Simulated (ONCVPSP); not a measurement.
**What the settings do to the ONCV potential of actinium (Ac)**

Base potential:

```
Element                 : Ac
Generator               : ONCVPSP 4.0.1
Type                    : optimised norm-conserving Vanderbilt (ONCV)
Functional              : LDA (Perdew-Zunger)
Relativity              : scalar-relativistic
Frozen core             : [Xe] 4f14 5d10
Valence charge          : 11
Reference configuration : 6s2 6p6 6d1 7s2
Partial waves           : 6s+7s: rc 2.30 bohr, ncon 4, nbas 8, qcut 4.2 1/bohr, 2 projectors; 6p: rc 2.80 bohr, ncon 3, nbas 7, qcut 3.9 1/bohr, 2 projectors, debl 0.5 Ha; 6d: rc 3.15 bohr, ncon 4, nbas 9, qcut 3.1 1/bohr, 2 projectors, debl 0.9 Ha; f scattering state at 0.21 Ha: rc 2.95 bohr, ncon 4, nbas 7, qcut 4.3 1/bohr, 1 projector
Local potential         : polynomial inside 1.90 bohr (lpopt 5, dvloc0 0 Ha)
Core correction         : polynomial model core, fcfact 0.2
```

In the p channel the program set the typed energies aside and used -0.744, 0.250 Ha. In the f channel the program set the typed energies aside and used -0.004 Ha.

Cutoffs, loose and tight: the cutoffs (Ha) at which the residual kinetic energy of the hardest occupied pseudo-wave falls to 1 and 0.1 mHa per electron. They do not see the model core or the augmentation charge, which bear on the density cutoff. Test errors are all-electron minus pseudo excitation energies from the reference, over the configurations 6s2 6p6 6d1 7s1; 6s2 6p6 6d1 7s0; 6s2 6p6 6d0 7s0; 6s2 6p6 6d2 7s0. A dash means not determined; rows that change the core or the reference have their own tests. The largest error is taken over the tests solved by every variant that gives reliable tests at all: 6s2 6p6 6d1 7s0; 6s2 6p6 6d1 7s1; 6s2 6p6 6d2 7s0.

1 further variants are left out, since the program set their typed debl aside.

For the base: The cutoffs count occupied waves only; projector 1 of the f channel, the hardest unoccupied one, needs 20 Ha at the loose tolerance.

A true bound ghost makes a file unfit for plane-wave use even where its test errors are small: the radial tests pick states by their node count and pass the ghost by.

```csv
change,outcome,"cutoff, loose","cutoff, tight",bound ghosts,GHOST(+) flags above zero,largest test error (meV)
base,"generated, projector energies reset by the program",7.8 Ha,19 Ha,none,s,-15
"core correction Teter function, fcfact 6, rcfact 1.75","generated, projector energies reset by the program",7.8 Ha,19 Ha,none,s,-27
f: qcut 4,"generated, projector energies reset by the program",7.8 Ha,19 Ha,none,s,-15
functional LDA (Perdew-Wang 92),"generated, projector energies reset by the program",7.8 Ha,19 Ha,none,s,-15
"local potential polynomial inside 1.90 bohr (lpopt 5, dvloc0 8 Ha)","generated, projector energies reset by the program",7.8 Ha,19 Ha,d,none,-16
```

Q: What comes out with this change to the base: s: ncon 5, nbas 9?

A: outcome: generated, projector energies reset by the program; cutoff, loose: 9.7 Ha; cutoff, tight: 38 Ha; bound ghosts: none; GHOST(+) flags above zero: s; largest test error (meV): -13.

Run times: 5 timed runs behind this took 5.6 to 6.1 s of wall time each (median 5.7 s), on one thread (processor not recorded).
